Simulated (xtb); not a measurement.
xtb input (GFN2-xTB):

```bash
xtb mol.xyz --gfn 2 --sp --chrg -1 --uhf 1
```
mol.xyz:
```
3

C      0.09501344    -0.08067266     1.26141555
I      0.98121667     1.55821321    -0.04635199
I     -0.99197291    -1.54908046    -0.09644977
```

End of the output:

```
         :::::::::::::::::::::::::::::::::::::::::::::::::::::
         ::                     SUMMARY                     ::
         :::::::::::::::::::::::::::::::::::::::::::::::::::::
         :: total energy              -9.876871929302 Eh    ::
         :: gradient norm              0.017516246268 Eh/a0 ::
         :: HOMO-LUMO gap              2.062284417107 eV    ::
         ::.................................................::
         :: SCC energy                -9.882232454890 Eh    ::
         :: -> isotropic ES            0.101242210503 Eh    ::
         :: -> anisotropic ES         -0.005177905954 Eh    ::
         :: -> anisotropic XC         -0.002311101744 Eh    ::
         :: -> dispersion             -0.002877128457 Eh    ::
         :: repulsion energy           0.005360525588 Eh    ::
         :: add. restraining           0.000000000000 Eh    ::
         :: total charge              -1.000000000000 e     ::
         :::::::::::::::::::::::::::::::::::::::::::::::::::::

           -------------------------------------------------
          |                Property Printout                |
           -------------------------------------------------

    * Orbital Energies and Occupations

         #    Occupation            Energy/Eh            Energy/eV
      -------------------------------------------------------------
         1        2.0000           -0.5331475             -14.5077
         2        2.0000           -0.5233695             -14.2416
         3        2.0000           -0.3686349             -10.0311
         4        2.0000           -0.2568118              -6.9882
         5        2.0000           -0.2359259              -6.4199
         6        2.0000           -0.2271420              -6.1808
         7        2.0000           -0.2142418              -5.8298
         8        2.0000           -0.2058766              -5.6022
         9        2.0000           -0.1984315              -5.3996
        10        1.0000           -0.1191970              -3.2435 (HOMO)
        11                         -0.0434095              -1.1812 (LUMO)
        12                         -0.0126273              -0.3436
Note: The following floating-point exceptions are signalling: IEEE_DENORMAL
normal termination of xtb
        13                          0.2388816               6.5003
        14                          0.2417856               6.5793
        15                          0.2445727               6.6552
        16                          0.2473711               6.7313
        17                          0.2546946               6.9306
        18                          0.2711620               7.3787
        19                          0.2918149               7.9407
        20                          0.3004912               8.1768
        21                          0.4278264              11.6417
        22                          0.5536842              15.0665
      -------------------------------------------------------------
                  HL-Gap            0.0757876 Eh            2.0623 eV
             Fermi-level           -0.1200587 Eh           -3.2670 eV

     #   Z          covCN         q      C6AA      α(0)
     1   6 C        1.869    -0.231    37.995     9.956
     2  53 I        1.242    -0.384   401.433    34.587
     3  53 I        1.242    -0.384   401.433    34.587

 Mol. C6AA /au·bohr⁶  :       2136.617876
 Mol. C8AA /au·bohr⁸  :     173988.527232
 Mol. α(0) /au        :         79.129924

Wiberg/Mayer (AO) data.
largest (>0.10) Wiberg bond orders for each atom

 ---------------------------------------------------------------------------
     #   Z sym  total        # sym  WBO       # sym  WBO       # sym  WBO
 ---------------------------------------------------------------------------
     1   6 C    2.119 --     2 I    1.059     3 I    1.059
     2  53 I    1.083 --     1 C    1.059
     3  53 I    1.083 --     1 C    1.059
 ---------------------------------------------------------------------------

Topologies differ in total number of bonds
Writing topology from bond orders to xtbtopo.mol

molecular dipole:
                 x           y           z       tot (Debye)
 q only:       -0.034       0.029      -0.447
   full:       -0.027       0.023      -0.357       0.913
molecular quadrupole (traceless):
                xx          xy          yy          xz          yz          zz
 q only:        1.301      -6.304      -4.629      -0.252      -0.033       3.328
  q+dip:        2.383     -10.664      -7.650      -0.467      -0.021       5.266
   full:        2.235      -9.888      -7.068      -0.439      -0.014       4.833

           -------------------------------------------------
          | TOTAL ENERGY               -9.876871929302 Eh   |
          | GRADIENT NORM               0.017516246268 Eh/α |
          | HOMO-LUMO GAP               2.062284417107 eV   |
           -------------------------------------------------

------------------------------------------------------------------------
------------------------------------------------------------------------
 total:
 SCF:
```
